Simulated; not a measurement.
Values are calculated unless marked as measured or tabulated.
Ionisation ladder of indium, from In to In5+. Each ion is in the ground configuration listed by NIST, and IE = E(next ion) - E(this ion). Code: a radial shooting solver on a logarithmic mesh with Libxc functionals. Model: non-relativistic Kohn-Sham, PBEsol, spin-polarised, spherical densities, point nucleus; open shells are filled with parallel spins first (spin-orbit coupling, left out, can overturn this in heavy ions); relativity is left out, which matters for an element this heavy.

| species | configuration | E (hartree) | IE, Delta-SCF (eV) | -e(HOMO) (eV) | HOMO | <r> HOMO (bohr) | IE, NIST (eV) | kind | error (eV) |
|---|---|---|---|---|---|---|---|---|---|
| In | [Kr] 4d10 5s2 5p1 | -5739.58593 | 5.606 | 2.877 | 5p up | 3.67 | 5.786 | exp. | -0.181 |
| In+ | [Kr] 4d10 5s2 | -5739.37992 | 18.110 | 14.285 | 5s | 2.57 | 18.870 | exp. | -0.761 |
| In2+ | [Kr] 4d10 5s1 | -5738.71440 | 27.357 | 23.187 | 5s up | 2.41 | 28.044 | exp. | -0.687 |
| In3+ | [Kr] 4d10 | -5737.70906 | 56.813 | 48.451 | 4d | 1.14 | 55.45 | exp. | +1.363 |
| In4+ | [Kr] 4d9 | -5735.62123 | 74.258 | 65.362 | 4d down | 1.10 | 69 | semi-emp. | +4.958 |
| In5+ | [Kr] 4d8 | -5732.89230 | 92.675 | 83.315 | 4d down | 1.07 | 90 | theory | +2.675 |

Reference values: NIST Atomic Spectra Database (exp. = measured, semi-emp. = semi-empirical, theory = theoretical value adopted there). Errors are taken from the NIST values before rounding. The ionisation energy per charge of the ion left behind rises most, in proportion, at In+ ([Kr] 4d10 5s2), from 5.606 to 9.055 eV. Against the entries that are not theoretical the mean signed error is 0.0 % and the largest +7.2 %. Relativity is left out here, which matters for elements this heavy. Open shells are spherical and high-spin; term and fine-structure splittings are not resolved.

Timing: 7 timed runs behind this took 0.14 to 2.9 s of wall time each (median 0.16 s), on one thread (processor not recorded).
